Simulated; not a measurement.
A structure relaxed at r2SCAN-D4/def2-SVP, charge 0, singlet:

```xyz
11

Be    0.0040    0.0173   -0.0072
O     0.9315   -0.5559   -0.8826
C     1.8382   -1.1429   -1.7327
H     1.6393   -0.8713   -2.7871
H     1.8038   -2.2471   -1.6634
H     2.8737   -0.8289   -1.5001
O    -0.9227    0.5940    0.8668
C    -1.8393    1.1381    1.7347
H    -2.8672    0.7980    1.5049
H    -1.8378    2.2438    1.6840
H    -1.6236    0.8549    2.7827
```

(1) Give its formula, name or SMILES.

(2) Summarise the bond lengths by kind (pairs closer than 1.2 times the sum of covalent radii, bridged metal pairs left out).

## Answers

(1) Be(OMe)2 (C2H6BeO2).

(2) 2 × Be–O 1.40 Å; 2 × C–O 1.37 Å; 6 × C–H 1.11 Å.

The r2SCAN-D4/def2-SVP relaxation behind this (11 atoms in its input) took 8.5 s on 4 threads of Arm Neoverse V1. The host was shared, and the program was a development build.
